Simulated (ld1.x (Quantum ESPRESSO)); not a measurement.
Values are calculated unless marked as measured or tabulated.
## Pseudopotentials across the periodic table

Generated with ld1.x 7.5 (TM, RRKJ, ultrasoft, PAW), atompaw 4.2 or ONCVPSP 4.0.1. The cutoff is in Ry: for ld1.x and atompaw files where the sum of valence levels is converged to 10 mRy in a Bessel basis, for ONCV files where the hardest occupied wave has 1 mHa per electron of residual kinetic energy. The error is the largest all-electron minus pseudo excitation energy over each file’s own test configurations (ionisations up to +4, promotions, holes and added fractions of an electron), all of which were solved. The labels leave out finer settings (local radius, basis sizes, second energies), which also bear on the numbers. Spin-polarised tests are not counted. The rows are a selection from randomly drawn settings: files with unsolved tests, undetermined cutoffs or missed reference levels are left out.

A true bound ghost makes a file unfit for plane-wave use even where its test errors are small: the radial tests pick states by their node count and pass the ghost by.

```tsv
element	potential	cutoff (Ry)	largest error (meV)	bound ghosts
Al	TM, PBE, scalar-relativistic, rc 1.50/2.20/2.35 (spd), local smoothed, core correction yes, reference 3s2 3p0.5	25	-15	none
Fe	TM, PBE, scalar-relativistic, rc 1.65/1.15/1.60 (spd), local d, core correction no, reference 3p6 3d6 4s1 4p0	100	-368	s
Co	PAW, PBE, scalar-relativistic, rc 2.30/3.90/1.15 (spd), local smoothed, core correction yes, reference 3d7 4s1 4p1	90	-216	none
Ni	TM, Wu–Cohen, scalar-relativistic, rc 2.10/2.60/1.05 (spd), local s, core correction no, reference 3d8 4s2 4p0	200	-435	none
```

(1) Fill in the row for Ag: ultrasoft, PBE, scalar-relativistic, rc 1.30/1.40/1.35 (spd), local smoothed, core correction yes, reference 4s2 4p6 4d10 5s1 5p0.

(2) Fill in the row for Po: TM semilocal, LDA (PZ), scalar-relativistic, rc 1.40/2.40/1.50 (spd), local p, core correction yes, reference 5d10 6s2 6p4.

(3) Fill in the row for Ir: TM, PBE, fully relativistic, rc 1.80/1.05/2.15 (spd), local smoothed, core correction no, reference 5p6 5d7 6s2 6p0.

Results:

(1) cutoff 70 Ry, largest error -9.9 meV, bound ghosts: none.

(2) cutoff 90 Ry, largest error -97 meV, bound ghosts: none.

(3) cutoff 140 Ry, largest error +273 meV, bound ghosts: s.

Timing: 7 timed runs behind this took 1.1 to 2.6 s of wall time each (median 2 s), on one thread (processor not recorded).
